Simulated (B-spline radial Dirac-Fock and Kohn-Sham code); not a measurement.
## Core and valence levels of No¹⁶⁺

System: nobelium as No¹⁶⁺, [Xe] 4f14 5d10 5f6 6s2; nuclear rms radius 5.8989 fm (A = 259).

Method: Dirac-Fock energy differences between relaxed states, corrected for Breit and QED terms. Computed with an atomic code on a B-spline grid. Correlation energy is missing from these numbers. Energies are counted from the vacuum level.

All terms are in eV, carry their sign (relaxation lowers the binding energy) and add up to the binding energy; ⟨r⟩ is the mean radius of the orbital in the initial state.

| subshell | −ε (Koopmans) | relaxation | Breit | QED | binding energy | ⟨r⟩ (bohr) |
| --- | --- | --- | --- | --- | --- | --- |
| K (1s) | 150722.6 | -108.68 | -693.36 | -372.09 | 149548.4 | 0.012 |
| L1 (2s) | 29798.9 | -62.14 | -91.32 | -66.09 | 29579.3 | 0.048 |
| L2 (2p1/2) | 28833.6 | -68.91 | -151.61 | -8.97 | 28604.1 | 0.038 |
| L3 (2p3/2) | 22341.8 | -60.30 | -73.44 | -9.41 | 22198.6 | 0.050 |
| M1 (3s) | 8100.5 | -33.03 | -19.02 | -15.42 | 8033.1 | 0.125 |
| M2 (3p1/2) | 7656.6 | -34.96 | -31.78 | -2.56 | 7587.3 | 0.117 |
| M3 (3p3/2) | 6107.7 | -30.29 | -14.45 | -2.65 | 6060.3 | 0.138 |
| M4 (3d3/2) | 5426.1 | -34.40 | -13.52 | 0.97 | 5379.1 | 0.118 |
| M5 (3d5/2) | 5135.3 | -32.95 | -9.03 | 0.29 | 5093.6 | 0.124 |
| N1 (4s) | 2470.2 | -13.38 | -4.76 | -4.25 | 2447.8 | 0.270 |
| N2 (4p1/2) | 2261.8 | -13.69 | -8.01 | -0.60 | 2239.5 | 0.267 |
| N3 (4p3/2) | 1832.0 | -11.38 | -3.15 | -0.66 | 1816.8 | 0.305 |
| N4 (4d3/2) | 1506.5 | -11.87 | -2.58 | 0.30 | 1492.3 | 0.298 |
| N5 (4d5/2) | 1430.6 | -11.23 | -1.45 | 0.13 | 1418.1 | 0.309 |
| N6 (4f5/2) | 1001.6 | -12.52 | -0.40 | 0.31 | 989.0 | 0.291 |
| N7 (4f7/2) | 980.5 | -12.17 | 0.12 | 0.23 | 968.7 | 0.296 |
| O1 (5s) | 833.6 | -3.65 | -1.27 | -1.16 | 827.5 | 0.545 |
| O2 (5p1/2) | 743.0 | -3.52 | -2.05 | -0.13 | 737.3 | 0.560 |
| O3 (5p3/2) | 627.4 | -2.62 | -0.73 | -0.15 | 623.9 | 0.632 |
| O4 (5d3/2) | 490.8 | -2.30 | -0.50 | 0.09 | 488.1 | 0.673 |
| O5 (5d5/2) | 472.7 | -2.07 | -0.24 | 0.05 | 470.5 | 0.696 |
| O6,7 (5f) | 316.1 | -1.39 | 0.07 | 0.06 | 314.9 | 0.812 |
| P1 (6s) | 347.3 | -0.54 | -0.38 | -0.36 | 346.0 | 1.044 |

For the deepest level, K (1s), the Breit terms make up -0.464 % of the binding energy, QED -0.249 % and orbital relaxation -0.073 %.

Spin-orbit splittings: 2p 6405.4 eV, 3p 1527.0 eV, 3d 285.5 eV, 4p 422.6 eV, 4d 74.23 eV, 4f 20.26 eV, 5p 113.4 eV, 5d 17.60 eV.

Going to the tabulated ground configuration of the next ion removes an electron from O6,7 (5f), computed at 314.9 eV. NIST lists 341 ± 17 eV as the ionisation energy of this species (theoretical), +26.14 eV from the computed value. Where a p, d or f shell is open in either ion the computed value averages over both j values and all terms, while the table refers to the lowest levels; that difference holds spin-orbit splitting (largest in heavy or highly charged ions), term energies where several electrons share open shells, and correlation, and it can reach 10 % or more.
